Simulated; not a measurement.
Mulliken charges of CH4ClFSSn, SMILES `FC[S][SnH2][Cl]` from B3LYP/def2-TZVPP (PBE0-D4/def2-TZVP geometry).

| atom | x (Å) | y (Å) | z (Å) | charge (e) |
| --- | --- | --- | --- | --- |
| F1 | -2.047 | -0.113 | 0.470 | -0.227 |
| C2 | -1.040 | 0.617 | 1.055 | 0.039 |
| S3 | 0.428 | -0.376 | 1.387 | -0.300 |
| Sn4 | 1.107 | -0.794 | -0.869 | 0.810 |
| Cl5 | 1.168 | 1.303 | -1.896 | -0.385 |
| H6 | -1.388 | 0.977 | 2.026 | 0.125 |
| H7 | -0.801 | 1.455 | 0.400 | 0.126 |
| H8 | -0.024 | -1.697 | -1.755 | -0.092 |
| H9 | 2.686 | -1.419 | -0.836 | -0.097 |

Q: By hand: the dipole of these point charges (1 e Å = 4.8032 D).

A: Σ q r = (0.210, -0.383, 0.091) e Å, of length 0.446 e Å = 2.14 D.

Q: How does the dipole of the full density compare? (Estimate.)

A: The calculation gave: (0.114, -0.190, 0.112) e Å, 1.19 D; the point charges give 1.80 times that, at 15° from its direction.

Point charges leave out the atoms' own dipoles, such as those of lone pairs, and Mulliken's split depends on the basis, so the two needn't agree.

B3LYP here is the variant with VWN-RPA as its local correlation; programs differ in this.

Wall-clock times of runs on this molecule (9 atoms): PBE0-D4/def2-TZVPP single point, 7 s; PBE0-D4/def2-TZVP relaxation, 91 s. They ran on 4 threads of Arm Neoverse N1. The hosts were shared, so the times are rough. The program was a development build.
